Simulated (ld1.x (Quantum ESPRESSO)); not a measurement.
Values are calculated unless marked as measured or tabulated.
# Pseudopotentials across the periodic table

Generated with ld1.x 7.5 (TM, RRKJ, ultrasoft, PAW), atompaw 4.2 or ONCVPSP 4.0.1. The cutoff is in Ry: for ld1.x and atompaw files where the sum of valence levels is converged to 10 mRy in a Bessel basis, for ONCV files where the hardest occupied wave has 1 mHa per electron of residual kinetic energy. The error is the largest all-electron minus pseudo excitation energy over each file’s own four to seven test configurations (ionisations up to +4, promotions, holes and added fractions of an electron), all of which were solved. The labels leave out finer settings (local radius, basis sizes, second energies), which also bear on the numbers. Spin-polarised tests are not counted. The rows are a selection from randomly drawn settings: files with unsolved tests, undetermined cutoffs or missed reference levels are left out.

| element | potential | cutoff (Ry) | largest error (meV) | bound ghosts |
| --- | --- | --- | --- | --- |
| N | RRKJ, PBEsol, scalar-relativistic, rc 0.85/1.80/1.95 (spd), local s, core correction yes, reference 2s1 2p4 | 50 | +2798 | none |
| O | PAW, LDA (PZ), scalar-relativistic, rc 0.95/1.00/0.85 (spd), local smoothed, core correction yes, reference 2s2 2p3 | 70 | +8.9 | none |
| P | TM, PW91, scalar-relativistic, rc 1.40/1.70/1.85 (spd), local p, core correction yes, reference 3s2 3p3 | 25 | +163 | none |
| S | TM, PBE, non-relativistic, rc 0.95/1.20/0.95 (spd), local smoothed, core correction no, reference 3s2 3p3 | 100 | +355 | none |
| Cl | TM, LDA (PZ), non-relativistic, rc 1.05/1.05/1.15 (spd), local p, core correction no, reference 3s1.75 3p5.25 | 110 | +338 | none |
| Ge | TM, PBE, fully relativistic, rc 1.62/1.80 (sp), local s, core correction yes, reference 4s2 4p2 | 30 | -256 | none |
| Pt | TM semilocal, PBE, scalar-relativistic, rc 1.75/2.70/1.35 (spd), local s, core correction no, reference 5d7 6s0 6p0 | 45 | +217 | none |
| At | TM, PBE, fully relativistic, rc 1.40/1.80/2.40 (spd), local s, core correction no, reference 6s2 6p4 | 70 | +42 | none |

**Question.** Fill in the row for Ru: RRKJ, PBE, scalar-relativistic, rc 1.50/1.70/2.05 (spd), local d, core correction no, reference 4s2 4p6 4d6 5s0 5p0.

**Answer.** cutoff 55 Ry, largest error -53 meV, bound ghosts: none.

Run times: 9 timed runs behind this needed 0.66 to 2.2 s of wall time each (median 1.1 s), on one thread (processor not recorded).
